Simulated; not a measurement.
Gas-phase electronic energies from the program, PBE0-D4/def2-TZVP geometries. CCSD(T)/CBS adds triple-zeta CCSD(T) − MP2 to the extrapolated MP2 energy (def2 sets, frozen cores). This one scheme is used for every species. Functionals use def2-TZVPP. One conformer a species, not always the lowest.

`OCBF` + `BO` → `BOBF` + CH₃OH  (ligand exchange at a B–C bond)

`OCBF`:

```xyz
8

O    -0.887    1.207    0.477
C    -0.524    0.129   -0.356
B     0.766   -0.652    0.022
F     1.454   -0.268    1.091
H    -0.230    1.292    1.172
H    -0.409    0.478   -1.396
H    -1.351   -0.598   -0.410
H     1.181   -1.588   -0.601
```

`BO`:

```xyz
5

B    -0.233   -0.019   -0.350
O     0.456   -0.505    0.701
H    -0.733   -0.821   -1.084
H    -0.328    1.166   -0.526
H     0.837    0.179    1.259
```

`BOBF`:

Z-matrix (Å, degrees):
```
B
O 1 1.363
H 1 1.199 2 119.9
H 1 1.195 2 117.3 3 180.0
B 2 1.363 1 124.8 3 0.0
F 5 1.316 2 117.3 1 -179.9
H 5 1.195 2 122.9 1 0.1
```

CH₃OH:

Cartesian coordinates in Å:
```
C -0.036 0.142 -0.324
O 0.463 0.014 0.987
H 0.446 1.015 -0.766
H -1.121 0.306 -0.345
H 0.198 -0.729 -0.948
H 0.050 -0.748 1.397
```

CCSD(T)/CBS gives -1.23 eV.

**Question.** Another level gave -1.26 eV. Which?
A. r2SCAN-D4/def2-TZVPP
B. PBE-D4/def2-TZVPP
C. HF/def2-TZVPP
D. CCSD/def2-TZVPP

**Answer.** D. CCSD/def2-TZVPP -1.26, r2SCAN-D4 -1.18, PBE-D4 -1.08, HF/def2-TZVPP -1.44 eV.

Largest T1 diagnostic among the species: 0.014.

From PBE to PBE0 (25 % exact exchange), in def2-TZVPP and without D4, ΔE moves by −0.07 eV. In def2-TZVPP, CCSD(T) changes the Hartree–Fock value by +0.21 eV (the triples alone add +0.02 eV) and MP2 changes it by +0.19 eV.

CCSD(T)/CBS has its own doubt, a few kJ/mol and more with outer-core shells, so smaller differences from it don't rank the levels.

Wall-clock times of runs on species here (5 to 8 atoms): PBE0-D4/def2-TZVPP single point (4 runs), 0.65 to 1.8 s each on 2 threads; r2SCAN-D4/def2-TZVPP single point (4 runs), 1.5 to 3.1 s each on 2 threads; CCSD(T)/def2-TZVPP single point (4 runs), 1.6 to 28 s each on 2 threads, plus one NVIDIA H100 GPU for one of the runs; PBE0-D4/def2-TZVP vibrational analysis (3 runs), 13 to 52 s each on 2 threads. They ran on AMD EPYC 7R13 or Arm Neoverse V1 (where recorded). Some hosts and some GPUs were shared with other jobs. The program was a development build.
